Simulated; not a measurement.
The caesium ion Cs31+, configuration [Ar] 3d6.

Method: scalar-relativistic Kohn-Sham, SOGGA, spin-polarised, spherical densities, point nucleus; open shells are filled with parallel spins first (spin-orbit coupling, left out, can overturn this in heavy ions); computed with a radial shooting solver on a logarithmic mesh with Libxc functionals.

Energy parts (Ry):
total: -14333.9004
kinetic: 15161.9005
electron-nucleus: -32222.4958
Hartree: 3013.7735
exchange-correlation: -287.0787

Orbitals (lengths in bohr, moments of r in powers of bohr; <r^-3> diverges for s and p1/2):
[
 {"orbital": "1s up", "occ.": "1", "eigenvalue (Ry)": "-2728.944", "<r^-3>": "-"},
 {"orbital": "1s down", "occ.": "1", "eigenvalue (Ry)": "-2728.928", "<r^-3>": "-"},
 {"orbital": "2s up", "occ.": "1", "eigenvalue (Ry)": "-509.5916", "<r^-3>": "-"},
 {"orbital": "2s down", "occ.": "1", "eigenvalue (Ry)": "-508.6406", "<r^-3>": "-"},
 {"orbital": "2p up", "occ.": "3", "eigenvalue (Ry)": "-467.6141", "<r^-3>": "6631"},
 {"orbital": "2p down", "occ.": "3", "eigenvalue (Ry)": "-466.8843", "<r^-3>": "6650"},
 {"orbital": "3s up", "occ.": "1", "eigenvalue (Ry)": "-171.8393", "<r^-3>": "-"},
 {"orbital": "3s down", "occ.": "1", "eigenvalue (Ry)": "-170.7909", "<r^-3>": "-"},
 {"orbital": "3p up", "occ.": "3", "eigenvalue (Ry)": "-158.4209", "<r^-3>": "1463"},
 {"orbital": "3p down", "occ.": "3", "eigenvalue (Ry)": "-157.3429", "<r^-3>": "1449"},
 {"orbital": "3d up", "occ.": "5", "eigenvalue (Ry)": "-140.3135", "<r^-3>": "207.8"},
 {"orbital": "3d down", "occ.": "1", "eigenvalue (Ry)": "-138.9937", "<r^-3>": "206.5"}
]

The highest occupied level is 3d down at -1891.1 eV. The density falls to 0.001 e/bohr^3 at r = 0.88 bohr. For comparison, the ionisation energy in NIST's Atomic Spectra Database is 1936 eV (theoretical). In exact Kohn-Sham theory the highest level is minus the ionisation energy, but local and semilocal functionals leave it too shallow, through self-interaction and a potential that decays too fast; potentials with the right tail come closer. Summed over all electrons, <r^2> = 1.277 bohr^2, which gives a Langevin (diamagnetic) susceptibility term of -1.01 x 10^-6 cm^3/mol.

The calculation behind this took 0.2 s on one thread of Arm Neoverse N1. The host was shared with other jobs, which can slow a run.
